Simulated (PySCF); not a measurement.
C₆H₁₄N, charge +1, triplet, at a GFN2-xTB geometry of the parent state (a state made from the parent by changing its charge; the spin is typed, not shown lowest); PySCF with B3LYP/STO-3G.

Here is a job for PySCF.
```python
from pyscf import gto, scf, dft

mol = gto.Mole()
mol.atom = '''
    C    -0.78444055    2.31390624   -0.21213019
    C    -0.92158376    0.94288145   -0.72618139
    N    -0.04394399    0.01269195   -0.03996213
    C    -0.37217413   -1.37418904   -0.32035186
    C    -1.54199866   -1.85935503    0.53025707
    C     1.36117018    0.32312723   -0.25379544
    C     2.21178958   -0.09019059    0.94202307
    H    -1.05819233    3.15268870   -0.82042225
    H    -0.49978019    2.47238166    0.80799615
    H    -0.76276961    0.92885085   -1.82472144
    H    -1.95320338    0.58673815   -0.56728675
    H    -0.59962097   -1.52657484   -1.39133346
    H     0.50113629   -1.98333989   -0.08050316
    H    -2.46403595   -1.34597804    0.26894386
    H    -1.69149959   -2.92621058    0.38228199
    H    -1.33130743   -1.67312532    1.57960319
    H     1.74752037   -0.15271108   -1.17231933
    H     1.43569776    1.40702297   -0.38063349
    H     3.24141303    0.22568209    0.79252063
    H     1.82551531    0.37660703    1.84369834
    H     2.20015840   -1.16795700    1.08298302
'''
mol.basis = 'sto-3g'
mol.charge = 1
mol.spin = 2
mol.verbose = 5
mol.build()

mf = dft.UKS(mol)
mf.xc = 'b3lyp'
mf.kernel()
mf.analyze()
```

It wrote (shortened):

```
PySCF version 2.14.0

[INPUT] verbose = 5
[INPUT] max_memory = 4000
[INPUT] num. atoms = 21
[INPUT] num. electrons = 56
[INPUT] charge = 1
[INPUT] spin (= nelec alpha-beta = 2S) = 2
[INPUT] symmetry False subgroup None
[INPUT] Mole.unit = angstrom
[INPUT] Symbol           X                Y                Z      unit          X                Y                Z       unit  Magmom
[...]
[INPUT] ---------------- BASIS SET ----------------
[INPUT] l, kappa, [nprim/nctr], expnt,             c_1 c_2 ...
[INPUT] H
[...]
                                0.62391373        0.53532814
                                0.1688554         0.44463454
[INPUT] N
[...]
                                18.052312         0.53532814
                                4.8856602         0.44463454
[...]
                                0.8784966         0.39951283
                                0.2857144         0.70011547
[...]
                                0.8784966         0.60768372
                                0.2857144         0.39195739
[INPUT] C
[...]
                                13.045096         0.53532814
                                3.5305122         0.44463454
[...]
                                0.6834831         0.39951283
                                0.2222899         0.70011547
[...]
                                0.6834831         0.60768372
                                0.2222899         0.39195739

nuclear repulsion = 328.516754060458
number of shells = 35
number of NR pGTOs = 147
number of NR cGTOs = 49
basis = sto-3g
ecp = {}

******** <class 'pyscf.dft.uks.UKS'> ********
method = UKS
initial guess = minao
damping factor = 0
level_shift factor = 0
DIIS = <class 'pyscf.scf.diis.CDIIS'>
diis_start_cycle = 1
diis_space = 8
diis_damp = 0
SCF conv_tol = 1e-09
SCF conv_tol_grad = None
SCF max_cycles = 50
direct_scf = True
direct_scf_tol = 1e-13
number electrons alpha = 29  beta = 27
XC library pyscf.dft.libxc version 7.1.2
    S. Lehtola, C. Steigemann, M. J. T. Oliveira, and M. A. L. Marques,  SoftwareX 7, 1–5 (2018)
XC functionals = b3lyp
    P. J. Stephens, F. J. Devlin, C. F. Chabalowski, and M. J. Frisch,  J. Phys. Chem. 98, 11623 (1994)
radial grids:
    Treutler-Ahlrichs [JCP 102, 346 (1995); DOI:10.1063/1.469408] (M4) radial grids

becke partition: Becke, JCP 88, 2547 (1988); DOI:10.1063/1.454033
pruning grids: <function nwchem_prune>
grids dens level: 3
symmetrized grids: False
atomic radii adjust function: <function treutler_atomic_radii_adjust>
small_rho_cutoff = 0
Set gradient conv threshold to 3.16228e-05
atom C rad-grids = 75, ang-grids = [ 50  50  50  50  50  50  50  50  50  50  50  50  50  50  50  50  50  50
  50  50  50  50  86  86  86  86  86  86  86  86  86  86 266 266 266 266
 266 266 302 302 302 302 302 302 302 302 302 302 302 302 302 302 302 302
 302 302 302 302 266 266 266 266 266 266 266 266 266 266 266 266 266 266
 266 266 266]
atom N rad-grids = 75, ang-grids = [ 50  50  50  50  50  50  50  50  50  50  50  50  50  50  50  50  50  50
  50  50  50  50  50  86  86  86  86  86  86  86  86  86  86 266 266 266
 266 266 266 266 302 302 302 302 302 302 302 302 302 302 302 302 302 302
 302 302 302 302 302 302 266 266 266 266 266 266 266 266 266 266 266 266
 266 266 266]
atom H rad-grids = 50, ang-grids = [ 50  50  50  50  50  50  50  50  50  50  50  50  50  50  50  86  86  86
  86 266 266 266 266 266 302 302 302 302 302 302 302 302 302 302 302 302
 302 266 266 266 266 266 266 266 266 266 266 266 266 266]
tot_boxes 5130, boxes in each direction [16 17 13]
Padding 6 grids
tot grids = 235928
nelec by numeric integration = [28.33658842 28.33658842]
E1 = -1034.9588125053008  E2 = 417.6855854392936  Ecoul = 462.6139237463736  Exc = -44.928338307079954
init E= -288.756473005549
cond(S) = 12.919562657253463

  alpha mo_energy =
[-14.27892862 -10.08123372 -10.08119176 -10.08105768 -10.07818945
 -10.07808679 -10.05437223  -1.08066099  -0.88814848  -0.87775306
[...]
converged SCF energy = -287.955327555662  <S^2> = 2.0072698  2S+1 = 3.0048426
Total Energy =                        -287.955327555662393
[...]
spin_pop of  1 C 1s        0.00000
spin_pop of  1 C 2s       -0.01403
spin_pop of  1 C 2px      -0.02608
spin_pop of  1 C 2py      -0.02722
spin_pop of  1 C 2pz      -0.00234
spin_pop of  2 N 1s       -0.00001
spin_pop of  2 N 2s        0.07096
spin_pop of  2 N 2px       0.04239
spin_pop of  2 N 2py       0.03649
spin_pop of  2 N 2pz       0.67980
spin_pop of  3 C 1s        0.00000
spin_pop of  3 C 2s       -0.00491
spin_pop of  3 C 2px      -0.00375
spin_pop of  3 C 2py      -0.01497
spin_pop of  3 C 2pz       0.00477
spin_pop of  4 C 1s        0.00000
spin_pop of  4 C 2s        0.00345
spin_pop of  4 C 2px       0.01563
spin_pop of  4 C 2py       0.00391
spin_pop of  4 C 2pz       0.00710
spin_pop of  5 C 1s        0.00000
spin_pop of  5 C 2s       -0.00383
spin_pop of  5 C 2px      -0.01437
spin_pop of  5 C 2py       0.00356
spin_pop of  5 C 2pz       0.00889
spin_pop of  6 C 1s        0.00000
spin_pop of  6 C 2s        0.00359
spin_pop of  6 C 2px       0.00961
spin_pop of  6 C 2py       0.00236
spin_pop of  6 C 2pz       0.01493
spin_pop of  7 H 1s       -0.03489
spin_pop of  8 H 1s       -0.03186
spin_pop of  9 H 1s        0.07505
spin_pop of  10 H 1s        0.05231
spin_pop of  11 H 1s        0.05067
spin_pop of  12 H 1s        0.00075
spin_pop of  13 H 1s       -0.00116
spin_pop of  14 H 1s       -0.00033
spin_pop of  15 H 1s       -0.00008
spin_pop of  16 H 1s        0.05128
spin_pop of  17 H 1s       -0.00146
spin_pop of  18 H 1s       -0.00012
spin_pop of  19 H 1s        0.00018
spin_pop of  20 H 1s       -0.00057
 ** Mulliken Spin Density (per atom)  **
spin density of  0 C =      1.04429
spin density of  1 C =     -0.06968
spin density of  2 N =      0.82963
spin density of  3 C =     -0.01886
spin density of  4 C =      0.03010
spin density of  5 C =     -0.00575
spin density of  6 C =      0.03048
spin density of  7 H =     -0.03489
spin density of  8 H =     -0.03186
spin density of  9 H =      0.07505
spin density of  10 H =      0.05231
spin density of  11 H =      0.05067
spin density of  12 H =      0.00075
spin density of  13 H =     -0.00116
spin density of  14 H =     -0.00033
spin density of  15 H =     -0.00008
spin density of  16 H =      0.05128
spin density of  17 H =     -0.00146
spin density of  18 H =     -0.00012
spin density of  19 H =      0.00018
spin density of  20 H =     -0.00057
 ** Mulliken pop alpha/beta on meta-lowdin orthogonal AOs **
 ** Mulliken pop       alpha | beta **
In total            29.00000 | 27.00000
 ** Mulliken atomic charges   ( Nelec_alpha | Nelec_beta ) **
charge of  0C =     -0.07759  (     3.56094      2.51665 )
charge of  1C =     -0.00978  (     2.97005      3.03973 )
charge of  2N =      0.15459  (     3.83752      3.00789 )
charge of  3C =     -0.00774  (     2.99444      3.01330 )
charge of  4C =     -0.13323  (     3.08166      3.05157 )
charge of  5C =     -0.00663  (     3.00044      3.00619 )
charge of  6C =     -0.13299  (     3.08173      3.05125 )
charge of  7H =      0.08228  (     0.44142      0.47630 )
charge of  8H =      0.07094  (     0.44860      0.48046 )
charge of  9H =      0.11242  (     0.48131      0.40626 )
charge of  10H =      0.09479  (     0.47876      0.42645 )
charge of  11H =      0.10542  (     0.47263      0.42195 )
charge of  12H =      0.08840  (     0.45617      0.45542 )
charge of  13H =      0.06837  (     0.46524      0.46639 )
charge of  14H =      0.08862  (     0.45552      0.45585 )
charge of  15H =      0.07402  (     0.46295      0.46303 )
charge of  16H =      0.10648  (     0.47240      0.42112 )
charge of  17H =      0.09043  (     0.45405      0.45552 )
charge of  18H =      0.08892  (     0.45548      0.45560 )
charge of  19H =      0.07376  (     0.46321      0.46303 )
charge of  20H =      0.06852  (     0.46545      0.46603 )

WARN: System has nonzero charge 1; the dipole moment is origin-dependent.
Location of origin: [0. 0. 0.]

Dipole moment(X, Y, Z, Debye):  0.10094, -0.29077, -1.62815
```
